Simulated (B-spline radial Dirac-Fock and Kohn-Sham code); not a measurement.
**How the levels of actinium move as electrons are removed**

The computed values come from a B-spline atomic structure program: relaxed Dirac-Fock hole states (ΔSCF) with Breit and QED corrections and a finite nucleus. Each ion is free and in its tabulated ground configuration. Electron correlation is not included.

Reference: Ac¹²⁺, [Xe] 4f14 5d9, with 1s 106948.9 eV, 2p1/2 19277.2 eV, 4p3/2 1120.0 eV, 4f5/2 506.8 eV, 5p1/2 400.5 eV, Kα1 (K-L3) 90883.8 eV, Kβ1 (K-M3) 102833.7 eV, Lℓ (L3-M1) 10863.1 eV. Shifts from it, in eV (a dash: the subshell is empty, belongs to an open shell averaged over j, or its hole state is left out as unreliable):

```
  ion           configuration      1s   2p1/2   4p3/2   4f5/2   5p1/2    Kα1     Kβ1      Lℓ
Ac¹³⁺           [Xe] 4f14 5d8   +30.2   +30.3   +28.5   +28.5   +25.0  -0.03   +0.70   +0.68
Ac¹⁴⁺           [Xe] 4f14 5d7   +61.2   +61.4   +57.7   +57.6   +50.6  -0.06   +1.48   +1.44
Ac¹⁵⁺           [Xe] 4f14 5d6   +93.1   +93.3   +87.6   +87.4   +76.5  -0.07   +2.35   +2.26
Ac¹⁶⁺           [Xe] 4f14 5d5  +125.9  +126.1  +118.1  +117.9  +103.0  -0.07   +3.30   +3.15
Ac¹⁷⁺           [Xe] 4f14 5d4       ?       ?       ?       ?       ?      ?       ?       ?
Ac¹⁸⁺           [Xe] 4f14 5d3  +193.8  +194.2  +181.0  +180.7  +157.2  -0.03   +5.50   +5.17
Ac¹⁹⁺           [Xe] 4f14 5d2  +229.0  +229.4  +213.4  +213.0  +184.9  +0.01   +6.74   +6.29
Ac²⁰⁺           [Xe] 4f14 5d1  +265.0  +265.5  +246.3  +245.9  +213.0  +0.07   +8.08   +7.49
Ac²¹⁺               [Xe] 4f14  +301.8  +302.3  +279.9  +279.5  +241.6  +0.14   +9.52   +8.77
Ac²²⁺  [Kr] 4d10 4f14 5s2 5p5  +344.1  +342.9       –  +316.0       –  +2.12  +13.35  +10.47
```

Task: Give the missing shifts for Ac¹⁷⁺.

Result: 1s +159.4, 2p1/2 +159.7, 4p3/2 +149.2, 4f5/2 +149.0, 5p1/2 +129.9, Kα1 -0.05, Kβ1 +4.35, Lℓ +4.12 (eV).

Over this range K (1s) moves by +344.1 eV and Kα1 by +2.1 eV: a line is a difference of two levels that shift in the same direction.
